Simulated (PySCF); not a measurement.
Gas-phase reaction: 2 InH + NH3 + 2 Cl2 ⇌ InH2Cl + InCl3.NH3

Energies from PySCF, thermal terms from the rigid-rotor harmonic-oscillator model, ideal gas at 1 bar. † marks an energy on the PBE0/def2-TZVP geometry and frequencies; other levels use their own. MP2 freezes the core. All species are closed-shell singlets. In: scalar-relativistic def2 core potential, no spin-orbit coupling. Adducts (InCl3.NH3) have no counterpoise correction, and HF, PBE, BLYP, B3LYP and PBE0 lack dispersion. InH, InH2Cl, InCl3.NH3: computed as isolated molecules; such fragments, hydroxides, amides, oligomers or adducts are transient or little studied in the gas. MP2 isn't extrapolated to the basis-set limit; its ΔH°(298 K) is -1036.1 kJ in def2-SVP and -957.0 kJ in def2-TZVPP. The harmonic model lacks anharmonicity and excited electronic states, which grow with temperature; levels with a mode under 35 cm⁻¹ are left out. Soft modes under 120 cm⁻¹ make the harmonic entropy rough for InCl3.NH3.

```csv
level,"ΔE electronic, kJ","ΔH°(298 K), kJ","ΔS°(298 K), J/K","ΔG°(800 K), kJ"
BLYP/def2-TZVP†,-790,-768,-369,-479
M06-2X/def2-TZVP†,-974,-952,-369,-662
MP2/def2-SVP†,-1058,-1036,-369,-747
PBE/def2-SVP,-917,-895,-370,-605
PBE0/def2-QZVP†,-912,-890,-369,-601
r2SCAN/def2-TZVP†,-963,-941,-369,-651
ωB97X-V/def2-TZVP†,-968,-946,-369,-656
```
ΔH° is lowest at MP2/def2-SVP† and highest at BLYP/def2-TZVP†. No reference value is set beside these.
